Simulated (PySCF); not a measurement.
PySCF was given this input:
```python
from pyscf import gto, scf, mcscf, mrpt
import numpy

mol = gto.Mole()
mol.atom = '''
    Te   -0.013965    0.006200    0.266956
    Cl    1.154444   -1.403715   -1.086559
    Cl    1.820486    1.499339    0.830338
    Cl   -2.455903    3.229162   -3.409362
    Cl   -1.900775   -1.463691    0.704494
'''
mol.basis = 'sto-3g'
mol.charge = 1
mol.spin = 1
mol.verbose = 4
mol.build()

mf = scf.ROHF(mol)
mf.kernel()
mc = mcscf.CASCI(mf, 6, 5)
mc.fix_spin_(ss=0.75)
mc.kernel()
occ = numpy.linalg.eigvalsh(mc.fcisolver.make_rdm1(mc.ci, mc.ncas, mc.nelecas))[::-1]
ss = mc.fcisolver.spin_square(mc.ci, mc.ncas, mc.nelecas)[0]
print('natural occupations', occ.round(4), ' <S^2>', round(ss, 4))
e2 = mrpt.NEVPT(mc).kernel()
print('E(NEVPT2) = %.10f' % (mc.e_tot + e2))
```

Q: What does this run give for the number of basis functions, total energy, nuclear repulsion energy, SCF-reference Mulliken (on the basis functions themselves) charges in atom order, natural occupations of the active orbitals?

A: 
| Quantity | Value |
|---|---|
| number of basis functions | 63 |
| total energy | -8365.1446 Eh |
| nuclear repulsion energy | 867.3391 Eh |
| SCF-reference Mulliken (on the basis functions themselves) charges in atom order | Te1 0.99, Cl2 -0.08, Cl3 0.05, Cl4 0.00, Cl5 0.05 |
| natural occupations of the active orbitals | 2.00, 2.00, 1.00, 0.00, 0.00, 0.00 |

These values belong to the state on which the SCF converged, which isn't shown to be the lowest.
